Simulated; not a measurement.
Reactions of BBr2H, SMILES `BrBBr`.

Calculated with an electronic-structure code (gas phase, PBE0-D4/def2-TZVP geometries, no zero-point term in ΔE). CBS: MP2 limit from def2 TZ/QZ plus the TZ coupled-cluster correction, frozen cores. This one scheme is used for every species. DFT in def2-TZVPP. For Br, Ge outer-core shells are correlated without core-valence functions, which leaves a few kJ/mol of doubt a bond. Scalar relativity is left out up to krypton. Each species was taken in one conformer, which may not be the lowest. Close contacts that the SMILES don't draw, and that count in the energies: Cl···B 2.28 Å in `B[SiH2][SiH2]Cl`.

```
                                                                reaction  r2SCAN-D4 (kJ/mol)  MP2/CBS(def2) (kJ/mol)  CCSD(T)/CBS(def2) (kJ/mol)
        `BrBBr` + `C[NH][GeH]([F])[O]C` → `COB(Br)Br` + `C[NH][GeH2][F]`                 -93                     -92                         -90
               `BrBBr` + `B[SiH2][SiH2]Cl` → `Cl[SiH2]BBr` + `B[SiH2]Br`                  14                       8                           2
`BrBBr` + `N[SiH](F)[Si](N)(Cl)Cl` → `FB(Br)Br` + `N[SiH2][Si](N)(Cl)Cl`                  21                      31                          29
                       `BrBBr` + `BCC[SiH2]Cl` → `Cl[SiH2]BBr` + `BCCBr`                 144                     152                         141
                                     `BrBBr` + ethylene → `C=CBBr` + HBr                  46                      52                          49
```

Largest T1 diagnostic: 0.012, for `B[SiH2][SiH2]Cl`.

Wall-clock times of runs on species here (2 to 14 atoms): PBE0-D4/def2-TZVPP single point (15 runs), 0.5 to 6.5 s each on 2 to 4 threads, plus one NVIDIA H100 GPU for 3 of the runs; PBE0-D4/def2-TZVP vibrational analysis (11 runs), 3.5 s to 8.7 min each on 2 to 4 threads. They ran on various AMD EPYC, Arm Neoverse and Intel Xeon processors (where recorded). Some hosts and some GPUs were shared with other jobs. The program was a development build.
